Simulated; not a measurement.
Reactions of `C[SiH2]C[AsH2]`.

Program: an electronic-structure code. Geometries: PBE0-D4/def2-TZVP. ΔE: electronic, gas phase. CBS: MP2 limit from def2 TZ/QZ plus the TZ coupled-cluster correction, frozen cores. This one scheme is used for every species. For As, Ga, Ge outer-core shells are correlated without core-valence functions, which leaves a few kJ/mol of doubt a bond. Scalar relativity is left out up to krypton. One conformer a species, not always the lowest.

| reaction | CCSD(T)/CBS(def2) (kcal/mol) |
| --- | --- |
| `C[SiH2]C[AsH2]` + `C=[CH][GaH2]` → `C=[C]([GaH2])C[SiH2]C` + `[AsH3]` | 0.5 |
| `C[SiH2]C[AsH2]` + `[OH][GeH2][OH]` → `C[O][GeH2][OH]` + `[SiH3]C[AsH2]` | ? |
| `C[SiH2]C[AsH2]` + `F[SiH]1CO1` → `C[C@H]1O[Si@H]1F` + `[SiH3]C[AsH2]` | 6.1 |
| `C[SiH2]C[AsH2]` + CH₃OH → `CO[AsH2]` + `C[SiH2]C` | -1.2 |
| `C[SiH2]C[AsH2]` + H₂ → `[AsH3]` + `C[SiH2]C` | ? |
| `C[SiH2]C[AsH2]` + `N[SiH3]` → `[SiH3]N[AsH2]` + `C[SiH2]C` | 0.2 |

(1) Fill in the missing values. (Estimate.)

Largest T1 diagnostic: 0.013, for `F[SiH]1CO1`.

Answers

(1) The program gave: `C[SiH2]C[AsH2]` + `[OH][GeH2][OH]` → `C[O][GeH2][OH]` + `[SiH3]C[AsH2]`: +23.6 kcal/mol; `C[SiH2]C[AsH2]` + H₂ → `[AsH3]` + `C[SiH2]C`: -11.6 kcal/mol.

Wall-clock times of runs on species here: PBE0-D4/def2-TZVP vibrational analysis (12 runs), 0.15 s to 3.5 min each. They ran on 2 to 4 threads of Arm Neoverse V1 or Arm Neoverse V2 (where recorded). Some shared hosts; development build.
